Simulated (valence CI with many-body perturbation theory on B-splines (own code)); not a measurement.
E1 line list for Sg⁴³⁺

Method: valence CI with perturbative core correlation (CI+MBPT): three valence electrons over a frozen Dirac-Fock core [Kr] 4d10 4f14, a basis of 11 s, 11 p, 10 d, 8 f, 5 g, 2 h functions for each j, with the one-electron correlation potential Σ1 (screened to all orders), the two-electron term Σ2, the three-electron term Σ3, Breit, model QED; selected single and double excitations, second order for the rest, scaled by the run's own slope (own B-spline code, finite nucleus).

The last digits are not significant, and no measured levels were compared; by estimate large intervals hold to a few tenths of a per cent, small ones and those within an open d or f shell to about a per cent. The list stops below the first excitations out of the core. The start configuration was taken from a lighter ion of the sequence.

Lines 1 to 9 of 9 in falling wavelength, among levels below 325.66 eV, chosen from the strongest by gf and those to the six lowest levels. Wavelengths and rates use the calculated energies. Electric multipoles are in the length gauge, E1 and E2 with the static RPA response of the core. Weak lines are less certain than strong ones. Lines between different terms over intervals too small for the method are left out, as are lines whose strength nearly cancels. The highest levels of a list are the least certain.

Levels are named by their leading jj configuration (3d3/2^4 stands for four electrons in 3d with j = 3/2), which in mixed levels can hold well under half, so a name can repeat and another be missing. Letters in brackets count levels of one name in rising energy.

```tsv
λ vac (Å)	Upper	Lower	A (s⁻¹)	log gf	Branch %
141.4	(5s 5p1/2 5p3/2) J=3/2 [a]	(5s^2 5p3/2) J=3/2	4.22e+09	-1.30	14.4
139.0	(5s^2 5p3/2) J=3/2	(5s 5p1/2^2) J=1/2	7.04e+07	-3.09	63.6
130.9	(5s 5p1/2 5p3/2) J=5/2	(5s^2 5p3/2) J=3/2	2.37e+10	-0.44	100.0
125.3	(5s 5p1/2^2) J=1/2	(5s^2 5p1/2) J=1/2	5.41e+10	-0.59	100.0
119.9	(5s 5p1/2 5p3/2) J=3/2 [b]	(5s^2 5p3/2) J=3/2	3.37e+10	-0.54	2.0
119.2	(5s 5p1/2 5p3/2) J=1/2	(5s^2 5p3/2) J=3/2	3.91e+10	-0.78	1.6
44.95	(5s 5p1/2 5p3/2) J=3/2 [a]	(5s^2 5p1/2) J=1/2	2.50e+10	-1.52	85.5
42.53	(5s 5p1/2 5p3/2) J=3/2 [b]	(5s^2 5p1/2) J=1/2	1.62e+12	0.25	98.0
42.43	(5s 5p1/2 5p3/2) J=1/2	(5s^2 5p1/2) J=1/2	2.45e+12	0.12	98.4
```

(1) How does gf follow from A for the line at 125.3 Å?

## Answers

(1) gf = 1.4992 × (2J+1)_upper × A / σ², with σ = 797850 cm⁻¹ and 2J+1 = 2: gf = 0.255.

A run of the calculation behind this needed 87 s of wall time on one thread of Arm Neoverse V2. The host was shared with other jobs.
